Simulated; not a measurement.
Reactions of FGeH7Si2, SMILES `[F][GeH2][SiH2][SiH3]`.

Gas-phase electronic energies from the program, PBE0-D4/def2-TZVP geometries. CBS: MP2 limit from def2 TZ/QZ plus the TZ coupled-cluster correction, frozen cores. This one scheme is used for every species, atoms too. Functionals use def2-TZVPP. No spin–orbit coupling; open shells (•) take unrestricted orbitals. Spin–orbit coupling would lower the free atoms: a little for F, Si; clearly for Ge. For Ga, Ge outer-core shells are correlated without core-valence functions, so the limit isn't a true one: a few kJ/mol of doubt a bond, and 10 to 20 or more in all where bonds break to atoms. Scalar relativity is left out up to krypton. Each species was taken in one conformer, which may not be the lowest.

```json
{"reaction": "`[F][GeH2][SiH2][SiH3]` + `N=C[O][AlH2]` → `[AlH2][O]/C=N\\[SiH3]` + `[F][GeH2][SiH3]`", "MP2/CBS(def2) (kJ/mol)": "-44", "ωB97M-V (kJ/mol)": "-40", "CCSD(T)/CBS(def2) (kJ/mol)": "-35"}
{"reaction": "`[F][GeH2][SiH2][SiH3]` → `[GeH2]` + `F[SiH2][SiH3]`", "MP2/CBS(def2) (kJ/mol)": "134", "ωB97M-V (kJ/mol)": "115", "CCSD(T)/CBS(def2) (kJ/mol)": "122"}
{"reaction": "`[F][GeH2][SiH2][SiH3]` + H₂ → `[F][GeH2][SiH3]` + SiH₄", "MP2/CBS(def2) (kJ/mol)": "-9", "ωB97M-V (kJ/mol)": "-16", "CCSD(T)/CBS(def2) (kJ/mol)": "-11"}
{"reaction": "`[F][GeH2][SiH2][SiH3]` + `[SiH3][SiH2][GeH3]` → `[SiH3][SiH2][GeH2][GeH2][SiH2][SiH3]` + H–F", "MP2/CBS(def2) (kJ/mol)": "-14", "ωB97M-V (kJ/mol)": "8", "CCSD(T)/CBS(def2) (kJ/mol)": "-7"}
{"reaction": "`[F][GeH2][SiH2][SiH3]` + `OPS` → `OP([SiH3])S` + `[F][GeH2][SiH3]`", "MP2/CBS(def2) (kJ/mol)": "-4", "ωB97M-V (kJ/mol)": "-3", "CCSD(T)/CBS(def2) (kJ/mol)": "0"}
{"reaction": "`[F][GeH2][SiH2][SiH3]` → F• + Ge• + 7 H• + 2 Si•", "MP2/CBS(def2) (kJ/mol)": "3179", "ωB97M-V (kJ/mol)": "3175", "CCSD(T)/CBS(def2) (kJ/mol)": "3202"}
{"reaction": "`[F][GeH2][SiH2][SiH3]` + `COB(N)O` → `COB(N)O[SiH3]` + `[F][GeH2][SiH3]`", "MP2/CBS(def2) (kJ/mol)": "-85", "ωB97M-V (kJ/mol)": "-82", "CCSD(T)/CBS(def2) (kJ/mol)": "-79"}
{"reaction": "`[F][GeH2][SiH2][SiH3]` + HCl → `[F][GeH2][SiH2]Cl` + SiH₄", "MP2/CBS(def2) (kJ/mol)": "-86", "ωB97M-V (kJ/mol)": "-83", "CCSD(T)/CBS(def2) (kJ/mol)": "-77"}
{"reaction": "`[F][GeH2][SiH2][SiH3]` + `[CH3][GaH2]` → `[CH3][GaH][GeH2][F]` + `[SiH3][SiH3]`", "MP2/CBS(def2) (kJ/mol)": "-19", "ωB97M-V (kJ/mol)": "-19", "CCSD(T)/CBS(def2) (kJ/mol)": "-20"}
{"reaction": "`[F][GeH2][SiH2][SiH3]` + `NCF` → `FCN[SiH2][SiH3]` + `[F][GeH3]`", "MP2/CBS(def2) (kJ/mol)": "-19", "ωB97M-V (kJ/mol)": "-17", "CCSD(T)/CBS(def2) (kJ/mol)": "-14"}
```

Largest T1 diagnostic: 0.015, for `N=C[O][AlH2]`.

Wall-clock times of runs on species here (2 to 20 atoms): PBE0-D4/def2-TZVPP single point (23 runs), 0.05 to 5.5 s each on 2 to 6 threads, plus one NVIDIA H100 GPU for 2 of the runs; wB97M-V/def2-TZVPP single point (23 runs), 0.15 to 20 s each on 2 to 6 threads, plus one NVIDIA H100 GPU for 2 of the runs; CCSD(T)/def2-TZVPP single point (23 runs), 0.1 s to 5.8 min each on 2 to 6 threads, plus one NVIDIA H100 GPU for 3 of the runs; PBE0-D4/def2-TZVP vibrational analysis (17 runs), 0.15 s to 1.9 min each on 2 to 4 threads. They ran on various AMD EPYC and Arm Neoverse processors (where recorded). Some hosts and some GPUs were shared, so the times are rough. The program was a development build.
